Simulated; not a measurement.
Reactions of CH9FSi3 (`C[SiH2][SiH2][SiH2]F`).

Computed with an electronic-structure code on PBE0-D4/def2-TZVP structures; ΔE is electronic, products minus reactants. CCSD(T)/CBS is the MP2 limit (def2-TZVPP, def2-QZVPP) plus CCSD(T) − MP2 in def2-TZVPP, frozen cores. This one scheme is used for every species. Double bonds are as drawn, so ΔE can hold a change between cis and trans. Each species was taken in one conformer, which may not be the lowest.

(1) Order these by ΔE at CCSD(T)/CBS, lowest first. (Estimate.)
A. `C[SiH2][SiH2][SiH2]F` + `BO` → `OB[SiH2][SiH2]F` + `C[SiH3]`
B. `C[SiH2][SiH2][SiH2]F` + `O[SiH2]F` → `C[SiH2]O[SiH2]F` + `F[SiH2][SiH3]`
C. `C[SiH2][SiH2][SiH2]F` + H₂S → `C[SiH2][SiH2]S` + `F[SiH3]`
D. `C[SiH2][SiH2][SiH2]F` + `BN[SiH3]` → `BN([SiH3])[SiH2]C` + `F[SiH2][SiH3]`
E. `C[SiH2][SiH2][SiH2]F` + `F/C=C/Cl` → `C[SiH2]/C(Cl)=C\F` + `F[SiH2][SiH3]`
F. `C[SiH2][SiH2][SiH2]F` + `C=N` → `C=N[SiH2]C` + `F[SiH2][SiH3]`

Largest T1 diagnostic: 0.014, for `OB[SiH2][SiH2]F`.

Results:

(1) B (-103.8 kJ/mol), C (-55.2 kJ/mol), D (-40.3 kJ/mol), F (-30.2 kJ/mol), E (-4.4 kJ/mol), A (+20.7 kJ/mol).

Wall times of runs on species here: PBE0-D4/def2-TZVP vibrational analysis (13 runs), 2.9 s to 4.7 min each. They ran on 2 to 4 threads of various AMD EPYC and Arm Neoverse processors (where recorded), plus one NVIDIA H100 GPU for one of the runs. Some shared hosts and GPUs; development build.
